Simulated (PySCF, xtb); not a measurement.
Ga2(mu-OMe)2(Cl)4 (C₂H₆Cl₄Ga₂O₂), SMILES [Ga]([Cl])([O]C)[Cl].[Cl][Ga]([Cl])[O]C (of the two monomers; the molecule is their bridged dimer), neutral, multiplicity 1.

GFN2-xTB run with xtb 6.7.1 at its own geometry gives an orbital gap of 4.68 eV and a dipole moment of 0.36 D.

Geometry optimised at PBE0-D3(BJ)/def2-SVP. The isomer is the one that the SMILES or the coordinates give; other isomers of the formula were not compared. The values are those of a single conformer.

What does B3LYP/def2-SVP in PySCF give? (Estimate from the structure and the level; the computed values follow.)

gap 7.27 eV (levels -8.59 and -1.32 eV), dipole 0.00 D.
